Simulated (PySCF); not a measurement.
# Assigning NMR signals

Numbering as in the mapped SMILES `[CH:1]#[C:2]/[C:3](=[CH:4]\[C:5]#[N:6])[C:7](=[CH2:8])[CH2:9][SiH3:10]`. Each H is labelled by its parent atom. Ha(C8) is cis to C3; Hb(C8) is trans to C3.

All values are calculated (PySCF): σ from GIAO-PBE0/pcSseg-1, GFN2-xTB structure. One conformer, in vacuum, no relativistic terms, equivalent nuclei averaged.

References, each an isolated molecule treated in the same way: TMS for ¹³C (186.93 ppm), ¹H (31.72 ppm).

Q: Assign these signals to the numbered atoms. ¹³C{¹H} NMR (computed): δ 150.7, 149.6, 122.6, 120.0, 110.6, 105.2, 85.2, 20.9.

A: 
| δ (ppm) | atoms | environment | reason |
| --- | --- | --- | --- |
| 150.7 | C7 | fully substituted alkene carbon | as expected for a trigonal carbon in a double bond |
| 149.6 | C3 | fully substituted alkene carbon | – |
| 122.6 | C5 | nitrile carbon | typical of a nitrile |
| 120.0 | C8 | terminal =CH2 carbon | as expected for a trigonal carbon in a double bond |
| 110.6 | C4 | alkene CH | an sp2 carbon of a C=C bond |
| 105.2 | C1 | terminal alkyne carbon | – |
| 85.2 | C2 | alkyne carbon | the triple bond shields along its axis, which puts it between sp3 and sp2 carbons |
| 20.9 | C9 | allylic sp3 CH2 bonded to Si | – |

C7 and C3 lie closer than the usual error of such a calculation, so a measured spectrum could show them in the other order.

Q: Assign these signals to the numbered atoms. ¹H NMR (500 MHz, computed): δ 6.04 (s, 1H), 5.85 (br s, 1H), 5.46 (br s, 1H), 4.07 (t, 3H), 3.58 (s, 1H), 2.16 (q, 2H).

A: 
6.04 → H(C4), hydrogen on an alkene CH: attached to an sp2 carbon and in the plane of the double bond
5.85 → Ha(C8), hydrogen on a terminal =CH2 carbon: a vinylic proton, deshielded by the sp2 carbon and the C=C anisotropy
5.46 → Hb(C8), hydrogen on a terminal =CH2 carbon
4.07 → H(Si10), hydrogen on a silicon bonded to C
3.58 → H(C1), hydrogen on a terminal alkyne carbon: it lies on the axis of the triple bond, in its shielding cone
2.16 → H(C9), hydrogen on an allylic sp3 CH2 bonded to Si: allylic position

Shifts are as computed. Against solution values, carbons near 30 ppm lie about +3 ppm off and those near 130 ppm about +5 ppm. Of 1309 compounds with measured shifts, 239 miss one by over three times the rms of a fit or turn the order of signals round; such compounds aren't used in these exercises. No couplings were computed; multiplicities are counted from neighbouring protons, with m where these are inequivalent, close in shift, in a saturated or five-membered ring or joined by F or P, and br s for small geminal =CH2 splittings.

The PBE0/pcSseg-1 NMR shielding run behind this (19 atoms in its input) took 1.9 min of wall time on one thread of Arm Neoverse N1, with a peak memory of 1 GiB. The host was shared, so the time is rough.
